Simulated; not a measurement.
**Nudged elastic band run: AlClH6O2Sn**

input.yaml

```yaml
crystal:
  periodic: [false, false, false]
  atoms:
    - { symbol: Sn, position_ang: [-0.05081, 0.041759, 0.281682] }
    - { symbol: O, position_ang: [0.032987, -1.668779, 1.368616] }
    - { symbol: H, position_ang: [-0.688258, -1.706997, 2.025883] }
    - { symbol: H, position_ang: [0.86538, -0.406395, -1.088221] }
    - { symbol: Cl, position_ang: [0.617166, 2.754285, -0.454681] }
    - { symbol: H, position_ang: [-1.651735, 0.655304, 0.364038] }
    - { symbol: O, position_ang: [1.170378, 0.965099, 1.766869] }
    - { symbol: Al, position_ang: [1.799641, 2.735612, 1.483872] }
    - { symbol: H, position_ang: [1.135079, 3.707803, 2.566296] }
    - { symbol: H, position_ang: [3.377772, 2.68327, 1.223464] }
    - { symbol: H, position_ang: [1.513899, 0.294938, 2.389482] }
basis:
  gaussian: { orbitals: def2-SVP }
hamiltonian:
  xc: revpbe
  dispersion: d4
neb:
  order_check: false
  images: 7
  f_tol: 0.03
  max_iterations: 60
  final_atoms:
    - { symbol: Sn, position_ang: [-0.06973695, 0.93465669, -0.94962827] }
    - { symbol: O, position_ang: [0.99594035, -0.04899105, 3.27726427] }
    - { symbol: H, position_ang: [0.52282399, 0.41315469, 3.99745449] }
    - { symbol: H, position_ang: [1.23367959, 1.19820259, -2.05254651] }
    - { symbol: Cl, position_ang: [-1.38068562, 2.93006061, -0.93278481] }
    - { symbol: H, position_ang: [-1.1459255, -0.37738919, -1.2614686] }
    - { symbol: O, position_ang: [0.61582534, 0.69264338, 0.89404004] }
    - { symbol: Al, position_ang: [1.92859619, 1.23356502, 1.98610834] }
    - { symbol: H, position_ang: [3.383078, 0.63553846, 1.67644275] }
    - { symbol: H, position_ang: [1.72274224, 2.64464485, 2.7313164] }
    - { symbol: H, position_ang: [0.31516136, -0.20018705, 2.5611019] }
  initial_path:
    images:
      - { positions_ang: [[-0.05081, 0.041759, 0.281682], [0.032987, -1.668779, 1.368616], [-0.688258, -1.706997, 2.025883], [0.86538, -0.406395, -1.088221], [0.617166, 2.754285, -0.454681], [-1.651735, 0.655304, 0.364038], [1.170378, 0.965099, 1.766869], [1.799641, 2.735612, 1.483872], [1.135079, 3.707803, 2.566296], [3.377772, 2.68327, 1.223464], [1.513899, 0.294938, 2.389482]] }
      - { positions_ang: [[-0.09602448, 0.10251577, 0.20625548], [0.08368648, -1.32494095, 1.56822248], [-0.66490127, -1.44770333, 2.16969004], [0.96332475, -0.18848349, -1.04178963], [0.10158045, 2.6568802, -0.35560769], [-1.53739194, 0.25094202, 0.08405563], [1.07825357, 1.23177826, 1.56855229], [1.94916158, 2.54213764, 1.55268487], [1.66984471, 2.95023214, 2.33260598], [3.26326186, 2.80855479, 1.56139027], [1.31070328, 0.47398595, 2.28124028]] }
      - { positions_ang: [[-0.14123896, 0.16327254, 0.13082895], [0.13438596, -0.9811029, 1.76782895], [-0.64154453, -1.18840966, 2.31349707], [1.0612695, 0.02942802, -0.99535826], [-0.4140051, 2.55947541, -0.25653438], [-1.42304889, -0.15341997, -0.19592674], [0.98612915, 1.49845752, 1.37023557], [2.09868216, 2.34866328, 1.62149775], [2.20461042, 2.19266128, 2.09891597], [3.14875173, 2.93383958, 1.89931654], [1.10750755, 0.65303389, 2.17299856]] }
      - { positions_ang: [[-0.18645344, 0.22402931, 0.05540243], [0.18508545, -0.63726485, 1.96743543], [-0.6181878, -0.929116, 2.45730411], [1.15921425, 0.24733952, -0.94892688], [-0.92959065, 2.46207061, -0.15746106], [-1.30870583, -0.55778195, -0.47590911], [0.89400472, 1.76513678, 1.17191886], [2.24820275, 2.15518893, 1.69031062], [2.73937614, 1.43509042, 1.86522595], [3.03424159, 3.05912437, 2.23724282], [0.90431183, 0.83208184, 2.06475684]] }
      - { positions_ang: [[-0.23166792, 0.28478608, -0.0200241], [0.23578493, -0.2934268, 2.16704191], [-0.59483106, -0.66982233, 2.60111114], [1.257159, 0.46525103, -0.90249551], [-1.4451762, 2.36466582, -0.05838775], [-1.19436277, -0.96214393, -0.75589148], [0.80188029, 2.03181604, 0.97360214], [2.39772333, 1.96171457, 1.7591235], [3.27414185, 0.67751956, 1.63153593], [2.91973146, 3.18440915, 2.57516909], [0.7011161, 1.01112979, 1.95651513]] }
      - { positions_ang: [[-0.19118518, 0.44725374, -0.25242514], [0.42582378, -0.23231786, 2.4445975], [-0.3154173, -0.39907807, 2.95019698], [1.25128915, 0.64848892, -1.19000826], [-1.42905356, 2.50601452, -0.27698701], [-1.18225345, -0.81595525, -0.88228576], [0.75536655, 1.69702288, 0.95371162], [2.28044154, 1.77967718, 1.81586971], [3.30137589, 0.66702429, 1.64276264], [2.62048415, 3.04946808, 2.61420592], [0.60462742, 0.70830058, 2.10766182]] }
      - { positions_ang: [[-0.15070243, 0.60972139, -0.48482618], [0.61586264, -0.17120892, 2.72215309], [-0.03600354, -0.12833382, 3.29928282], [1.2454193, 0.83172681, -1.47752101], [-1.41293091, 2.64736321, -0.49558628], [-1.17014413, -0.66976656, -1.00868004], [0.70885282, 1.36222971, 0.93382109], [2.16315976, 1.5976398, 1.87261592], [3.32860993, 0.65652901, 1.65398934], [2.32123685, 2.914527, 2.65324274], [0.50813873, 0.40547137, 2.25880851]] }
      - { positions_ang: [[-0.11021969, 0.77218904, -0.71722723], [0.80590149, -0.11009999, 2.99970868], [0.24341023, 0.14241044, 3.64836866], [1.23954945, 1.0149647, -1.76503376], [-1.39680826, 2.78871191, -0.71418554], [-1.15803482, -0.52357788, -1.13507432], [0.66233908, 1.02743654, 0.91393057], [2.04587797, 1.41560241, 1.92936213], [3.35584397, 0.64603374, 1.66521604], [2.02198954, 2.77958593, 2.69227957], [0.41165004, 0.10264216, 2.40995521]] }
      - { positions_ang: [[-0.06973695, 0.93465669, -0.94962827], [0.99594035, -0.04899105, 3.27726427], [0.52282399, 0.41315469, 3.99745449], [1.23367959, 1.19820259, -2.05254651], [-1.38068562, 2.93006061, -0.93278481], [-1.1459255, -0.37738919, -1.2614686], [0.61582534, 0.69264338, 0.89404004], [1.92859619, 1.23356502, 1.98610834], [3.383078, 0.63553846, 1.67644275], [1.72274224, 2.64464485, 2.7313164], [0.31516136, -0.20018705, 2.5611019]] }
```

Launched with:

```bash
$ dft run input.yaml --threads 4 --pin off --max-ram 5120MiB --backend cpu --events-out ev --progress --plain --runs-dir out
```

Output, in part (warnings, iteration lines):

```
NEB end point (image 0): max|allowed force component| = 1.170e-2 eV/Å (the criterion of neb.relax_end_points is 1.000e-2)
NEB end point (image 8): max|allowed force component| = 2.489e-2 eV/Å (the criterion of neb.relax_end_points is 1.000e-2)
NEB iter   1: max|band force component| = 2.132e2 eV/Å  barrier→ = 63.6134 eV  barrier← = 63.5063 eV  Δτ_max = 0.2000 Å  (273 SCF iters)
NEB iter   2: max|band force component| = 9.524e1 eV/Å  barrier→ = 29.2114 eV  barrier← = 29.1043 eV  Δτ_max = 0.2000 Å  (242 SCF iters)
NEB iter   3: max|band force component| = 5.297e1 eV/Å  barrier→ = 15.9641 eV  barrier← = 15.8571 eV  Δτ_max = 0.2000 Å  (221 SCF iters)
NEB iter   4: max|band force component| = 2.602e1 eV/Å  barrier→ = 8.3711 eV  barrier← = 8.2640 eV  Δτ_max = 0.2000 Å  (229 SCF iters)
NEB iter   5: max|band force component| = 1.377e1 eV/Å  barrier→ = 4.8165 eV  barrier← = 4.7094 eV  Δτ_max = 0.1971 Å  (209 SCF iters)
NEB iter   6: max|band force component| = 7.046e0 eV/Å  barrier→ = 2.8647 eV  barrier← = 2.7577 eV  Δτ_max = 0.1990 Å  (204 SCF iters)
NEB iter   7: max|band force component| = 3.394e0 eV/Å  barrier→ = 1.9863 eV  barrier← = 1.8792 eV  Δτ_max = 0.2000 Å  (207 SCF iters)
NEB iter   8: max|band force component| = 1.238e0 eV/Å  barrier→ = 1.5590 eV  barrier← = 1.4520 eV  Δτ_max = 0.2000 Å  (212 SCF iters)
NEB iter   9: max|band force component| = 6.356e-1 eV/Å  barrier→ = 1.3063 eV  barrier← = 1.1992 eV  Δτ_max = 0.2000 Å  (214 SCF iters)
NEB iter  10: max|band force component| = 7.264e-1 eV/Å  barrier→ = 1.1422 eV  barrier← = 1.0351 eV  Δτ_max = 0.1008 Å  (204 SCF iters)
NEB iter  11: max|band force component| = 6.008e-1 eV/Å  barrier→ = 1.1065 eV  barrier← = 0.9995 eV  Δτ_max = 0.1018 Å  (200 SCF iters)
NEB iter  12: max|band force component| = 3.473e-1 eV/Å  barrier→ = 1.0756 eV  barrier← = 0.9686 eV  CI = image 2  Δτ_max = 0.1009 Å  (201 SCF iters)
NEB iter  13: max|band force component| = 3.563e-1 eV/Å  barrier→ = 1.0479 eV  barrier← = 0.9408 eV  CI = image 2  Δτ_max = 0.0506 Å  (196 SCF iters)
NEB iter  14: max|band force component| = 3.228e-1 eV/Å  barrier→ = 1.0351 eV  barrier← = 0.9280 eV  CI = image 2  Δτ_max = 0.0501 Å  (203 SCF iters)
NEB iter  15: max|band force component| = 3.242e-1 eV/Å  barrier→ = 1.0217 eV  barrier← = 0.9147 eV  CI = image 2  Δτ_max = 0.0501 Å  (203 SCF iters)
NEB iter  16: max|band force component| = 4.488e-1 eV/Å  barrier→ = 1.0123 eV  barrier← = 0.9053 eV  CI = image 5  Δτ_max = 0.1006 Å  (203 SCF iters)
NEB iter  17: max|band force component| = 2.799e-1 eV/Å  barrier→ = 1.0031 eV  barrier← = 0.8960 eV  CI = image 2  Δτ_max = 0.1003 Å  (204 SCF iters)
NEB iter  18: max|band force component| = 2.608e-1 eV/Å  barrier→ = 0.9822 eV  barrier← = 0.8752 eV  CI = image 2  Δτ_max = 0.1003 Å  (200 SCF iters)
NEB iter  19: max|band force component| = 7.939e-1 eV/Å  barrier→ = 0.9577 eV  barrier← = 0.8507 eV  CI = image 5  Δτ_max = 0.1005 Å  (198 SCF iters)
NEB iter  20: max|band force component| = 4.206e-1 eV/Å  barrier→ = 0.9771 eV  barrier← = 0.8701 eV  CI = image 2  Δτ_max = 0.2000 Å  (201 SCF iters)
NEB iter  21: max|band force component| = 1.449e0 eV/Å  barrier→ = 0.9528 eV  barrier← = 0.8457 eV  CI = image 4  Δτ_max = 0.1992 Å  (204 SCF iters)
NEB iter  22: max|band force component| = 7.665e-1 eV/Å  barrier→ = 0.9609 eV  barrier← = 0.8538 eV  CI = image 3  Δτ_max = 0.2000 Å  (207 SCF iters)
NEB iter  23: max|band force component| = 1.471e0 eV/Å  barrier→ = 0.9435 eV  barrier← = 0.8365 eV  CI = image 4  Δτ_max = 0.2000 Å  (204 SCF iters)
NEB iter  24: max|band force component| = 1.845e0 eV/Å  barrier→ = 1.0284 eV  barrier← = 0.9214 eV  CI = image 4  Δτ_max = 0.1004 Å  (204 SCF iters)
NEB iter  25: max|band force component| = 2.036e0 eV/Å  barrier→ = 1.0653 eV  barrier← = 0.9582 eV  CI = image 4  Δτ_max = 0.2000 Å  (202 SCF iters)
NEB iter  26: max|band force component| = 1.822e0 eV/Å  barrier→ = 1.1092 eV  barrier← = 1.0022 eV  CI = image 4  Δτ_max = 0.1998 Å  (202 SCF iters)
NEB iter  27: max|band force component| = 1.763e0 eV/Å  barrier→ = 1.1953 eV  barrier← = 1.0882 eV  CI = image 4  Δτ_max = 0.1967 Å  (206 SCF iters)
NEB iter  28: max|band force component| = 1.860e0 eV/Å  barrier→ = 1.3478 eV  barrier← = 1.2407 eV  CI = image 4  Δτ_max = 0.2000 Å  (203 SCF iters)
NEB iter  29: max|band force component| = 1.763e0 eV/Å  barrier→ = 1.4564 eV  barrier← = 1.3494 eV  CI = image 4  Δτ_max = 0.2000 Å  (213 SCF iters)
NEB iter  30: max|band force component| = 2.064e0 eV/Å  barrier→ = 1.6373 eV  barrier← = 1.5302 eV  CI = image 4  Δτ_max = 0.2000 Å  (211 SCF iters)
NEB iter  31: max|band force component| = 1.600e0 eV/Å  barrier→ = 1.6720 eV  barrier← = 1.5650 eV  CI = image 4  Δτ_max = 0.2000 Å  (212 SCF iters)
NEB iter  32: max|band force component| = 1.248e0 eV/Å  barrier→ = 1.4764 eV  barrier← = 1.3694 eV  CI = image 4  Δτ_max = 0.2000 Å  (209 SCF iters)
NEB iter  33: max|band force component| = 4.074e-1 eV/Å  barrier→ = 1.3241 eV  barrier← = 1.2171 eV  CI = image 4  Δτ_max = 0.2000 Å  (207 SCF iters)
NEB iter  34: max|band force component| = 3.468e-1 eV/Å  barrier→ = 1.2337 eV  barrier← = 1.1267 eV  CI = image 4  Δτ_max = 0.1005 Å  (206 SCF iters)
NEB iter  35: max|band force component| = 3.330e-1 eV/Å  barrier→ = 1.2122 eV  barrier← = 1.1051 eV  CI = image 4  Δτ_max = 0.1015 Å  (207 SCF iters)
NEB iter  36: max|band force component| = 3.555e-1 eV/Å  barrier→ = 1.1988 eV  barrier← = 1.0918 eV  CI = image 4  Δτ_max = 0.1007 Å  (200 SCF iters)
NEB iter  37: max|band force component| = 3.989e-1 eV/Å  barrier→ = 1.1705 eV  barrier← = 1.0634 eV  CI = image 4  Δτ_max = 0.0504 Å  (205 SCF iters)
NEB iter  38: max|band force component| = 3.888e-1 eV/Å  barrier→ = 1.1550 eV  barrier← = 1.0480 eV  CI = image 4  Δτ_max = 0.1012 Å  (204 SCF iters)
NEB iter  39: max|band force component| = 3.455e-1 eV/Å  barrier→ = 1.1255 eV  barrier← = 1.0184 eV  CI = image 4  Δτ_max = 0.2000 Å  (205 SCF iters)
NEB iter  40: max|band force component| = 3.873e-1 eV/Å  barrier→ = 1.0675 eV  barrier← = 0.9605 eV  CI = image 4  Δτ_max = 0.2000 Å  (206 SCF iters)
NEB iter  41: max|band force component| = 3.909e-1 eV/Å  barrier→ = 1.0050 eV  barrier← = 0.8979 eV  CI = image 4  Δτ_max = 0.1006 Å  (204 SCF iters)
NEB iter  42: max|band force component| = 5.520e-1 eV/Å  barrier→ = 0.9844 eV  barrier← = 0.8773 eV  CI = image 4  Δτ_max = 0.0502 Å  (204 SCF iters)
NEB iter  43: max|band force component| = 6.890e-1 eV/Å  barrier→ = 0.9910 eV  barrier← = 0.8840 eV  CI = image 4  Δτ_max = 0.1003 Å  (204 SCF iters)
NEB iter  44: max|band force component| = 9.013e-1 eV/Å  barrier→ = 0.9934 eV  barrier← = 0.8864 eV  CI = image 4  Δτ_max = 0.2000 Å  (204 SCF iters)
NEB iter  45: max|band force component| = 1.340e0 eV/Å  barrier→ = 0.9842 eV  barrier← = 0.8772 eV  CI = image 4  Δτ_max = 0.1010 Å  (218 SCF iters)
NEB iter  46: max|band force component| = 1.343e0 eV/Å  barrier→ = 0.9825 eV  barrier← = 0.8754 eV  CI = image 4  Δτ_max = 0.2000 Å  (205 SCF iters)
NEB iter  47: max|band force component| = 1.685e0 eV/Å  barrier→ = 0.9910 eV  barrier← = 0.8839 eV  CI = image 4  Δτ_max = 0.2000 Å  (205 SCF iters)
NEB iter  48: max|band force component| = 1.525e0 eV/Å  barrier→ = 0.9954 eV  barrier← = 0.8884 eV  CI = image 4  Δτ_max = 0.2000 Å  (212 SCF iters)
NEB iter  49: max|band force component| = 1.771e0 eV/Å  barrier→ = 1.0178 eV  barrier← = 0.9108 eV  CI = image 4  Δτ_max = 0.2000 Å  (206 SCF iters)
NEB iter  50: max|band force component| = 8.988e-1 eV/Å  barrier→ = 0.9907 eV  barrier← = 0.8837 eV  CI = image 4  Δτ_max = 0.1998 Å  (205 SCF iters)
NEB iter  51: max|band force component| = 3.787e-1 eV/Å  barrier→ = 0.9646 eV  barrier← = 0.8575 eV  CI = image 4  Δτ_max = 0.1992 Å  (207 SCF iters)
NEB iter  52: max|band force component| = 4.003e-1 eV/Å  barrier→ = 0.9915 eV  barrier← = 0.8845 eV  CI = image 4  Δτ_max = 0.1001 Å  (206 SCF iters)
NEB iter  53: max|band force component| = 3.694e-1 eV/Å  barrier→ = 0.9745 eV  barrier← = 0.8675 eV  CI = image 4  Δτ_max = 0.1001 Å  (204 SCF iters)
NEB iter  54: max|band force component| = 2.716e-1 eV/Å  barrier→ = 0.9891 eV  barrier← = 0.8820 eV  CI = image 4  Δτ_max = 0.1005 Å  (201 SCF iters)
NEB iter  55: max|band force component| = 4.359e-1 eV/Å  barrier→ = 1.0059 eV  barrier← = 0.8989 eV  CI = image 4  Δτ_max = 0.1003 Å  (201 SCF iters)
NEB iter  56: max|band force component| = 4.705e-1 eV/Å  barrier→ = 1.0198 eV  barrier← = 0.9128 eV  CI = image 4  Δτ_max = 0.2000 Å  (203 SCF iters)
NEB iter  57: max|band force component| = 5.000e-1 eV/Å  barrier→ = 1.0489 eV  barrier← = 0.9418 eV  CI = image 4  Δτ_max = 0.1995 Å  (207 SCF iters)
NEB iter  58: max|band force component| = 2.273e-1 eV/Å  barrier→ = 1.0231 eV  barrier← = 0.9161 eV  CI = image 4  Δτ_max = 0.2000 Å  (203 SCF iters)
NEB iter  59: max|band force component| = 4.259e-1 eV/Å  barrier→ = 1.0475 eV  barrier← = 0.9404 eV  CI = image 4  Δτ_max = 0.1008 Å  (202 SCF iters)
NEB iter  60: max|band force component| = 3.619e-1 eV/Å  barrier→ = 1.0314 eV  barrier← = 0.9243 eV  CI = image 4  Δτ_max = 0.1013 Å  (205 SCF iters)
Error: NEB band did not converge after 60 iterations: max|band force component| = 3.62e-1 eV/Å (threshold 3.0e-2); raise `neb.max_iterations` in a new run, which can start from the last band evaluated (`neb.initial_path`, with `crystal.atoms` and `neb.final_atoms` set to its first and last images), …
```

It did not converge within its limit. The band didn't meet its force threshold, so its energies are provisional: the largest band force was still 0.36 eV/Å, and over the last iterations the top moved between 1.02 and 1.05 eV. Neighbouring images lie up to 3.0 Å apart, so the band is torn or far too coarse. The orbitals stay closed-shell, which can raise the energy where a bond breaks towards radicals; this wasn't checked here.

Final band (atoms are numbered from 1 in the order of the input):

| image | path coordinate (Å) | energy (kcal/mol) | Sn1–O2 (Å) | Cl5–Al8 (Å) | O7–H11 (Å) |
| --- | --- | --- | --- | --- | --- |
| 0 | 0.00 | 0.0 | 2.03 | 2.27 | 0.98 |
| 1 | 2.56 | 5.4 | 2.03 | 2.44 | 0.98 |
| 2 | 5.13 | 19.7 | 2.04 | 4.47 | 0.99 |
| 3 | 7.69 | 21.0 | 2.04 | 5.59 | 0.99 |
| 4 | 10.26 | 23.8 | 2.04 | 5.14 | 0.98 |
| 5 | 13.23 | 21.5 | 2.41 | 3.32 | 1.53 |
| 6 | 16.25 | 17.2 | 2.87 | 4.53 | 1.95 |
| 7 | 19.28 | 3.2 | 4.08 | 4.51 | 1.84 |
| 8 | 22.32 | 2.5 | 4.47 | 4.73 | 1.91 |

Run time: 8.9 min on 4 threads of Arm Neoverse V2, with other jobs on the host, peak memory 0.19 GiB.
